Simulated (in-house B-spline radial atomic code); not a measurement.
Atomic self-consistent-field run: Th³⁺. Method: scalar-relativistic (X2C) BP86, spin-polarised, spherical fractional occupations, Fermi nucleus of rms radius 5.7848 fm. Calculated with a B-spline radial code for spherical atoms.

Command:
```bash
python run_scf.py task.json out
```
Settings (nuclear radius in fm, mass in u):
```
Z                90
configuration    [Rn] 5f1
hamiltonian      x2c
method           b88,p86
spin_polarised   True
nucleus          fermi
rms_radius       5.7848
atomic_mass      232.03805
speed_of_light   137.035999084
```

Output (hartree, bohr):
```
 radial grid: 77 intervals, B-splines of order 8, outer radius 51.8919 bohr

 iter        energy (Eh)    residual
    1      -26452.885510    1.28e+00
    2      -26456.396900    2.22e-01
    3      -26457.396860    5.29e-02
    4      -26457.474755    1.82e-02
    5      -26457.480960    7.10e-03
    6      -26457.482382    1.34e-03
    7      -26457.482423    3.10e-04
    8      -26457.482426    4.28e-05
    9      -26457.482426    3.46e-06
   10      -26457.482426    9.62e-08

 total energy                    -26457.48243
 kinetic                           32044.1407
 electron-nucleus                 -67910.2472
 Hartree                            9877.3470
 exchange-correlation               -468.7229

 orbital      occ     eigenvalue          <r>       <r^2>       <1/r>       r_max
 1s up      1.000     -4023.3643    0.0131743 0.000249876     135.407    0.007384
 1s down    1.000     -4023.3644    0.0131743 0.000249876     135.407    0.007384
 2s up      1.000      -746.3677    0.0582291  0.00408991     32.2971     0.04974
 2s down    1.000      -746.3677    0.0582291  0.00408991     32.2971     0.04974
 2p up      3.000      -629.6860    0.0540482  0.00359671     24.0555     0.04158
 2p down    3.000      -629.6860    0.0540482  0.00359671     24.0555     0.04158
 3s up      1.000      -187.6017     0.152092   0.0266303     11.4309      0.1414
 3s down    1.000      -187.5991     0.152091     0.02663      11.431      0.1414
 3p up      3.000      -154.8324     0.155316   0.0281072     9.28116      0.1429
 3p down    3.000      -154.8298     0.155315   0.0281068     9.28124      0.1429
 3d up      5.000      -123.3215     0.142126    0.023625      8.4285       0.117
 3d down    5.000      -123.3194     0.142125   0.0236246     8.42857       0.117
 4s up      1.000       -47.6567      0.33173    0.124367     4.79567      0.3156
 4s down    1.000       -47.6550     0.331734     0.12437     4.79553      0.3156
 4p up      3.000       -36.8630     0.355044    0.143326     4.03068      0.3348
 4p down    3.000       -36.8615     0.355046    0.143327     4.03059      0.3348
 4d up      5.000       -25.0672     0.370813    0.158391     3.58074      0.3395
 4d down    5.000       -25.0657      0.37081    0.158386     3.58069      0.3395
 5s up      1.000       -11.0047     0.698872    0.546108     2.07448      0.6613
 5s down    1.000       -10.9959     0.698551    0.545597     2.07573      0.6612
 5p up      3.000        -7.6967     0.783746    0.689605     1.74367      0.7314
 5p down    3.000        -7.6845     0.783231    0.688699     1.74511      0.7311
 4f up      7.000       -12.7244     0.370577    0.161326     3.21863      0.2965
 4f down    7.000       -12.7219     0.370558    0.161299     3.21866      0.2965
 5d up      5.000        -3.9977     0.933804    0.991118     1.41637      0.8368
 5d down    5.000        -3.9809     0.932936    0.989368     1.41806      0.8361
 6s up      1.000        -2.3949      1.54601     2.66481    0.865387       1.422
 6s down    1.000        -2.3743      1.54772     2.67108    0.864226       1.423
 6p up      3.000        -1.5914      1.86209     3.87655    0.693506       1.683
 6p down    3.000        -1.5738      1.86639     3.89514    0.691557       1.685
 5f up      1.000        -0.8433      1.57346     2.99994    0.839755       1.168
```

Cost of the run: 0.39 s on 1 thread of Arm Neoverse V2, with other jobs on the host.

One-electron X2C: radii and densities carry no picture-change correction, so inner-shell <1/r> comes out high (for 1s by about 2 % at Z = 33, 5 % at 54, 10 % at 75, 30 % at 118) and <r> low.
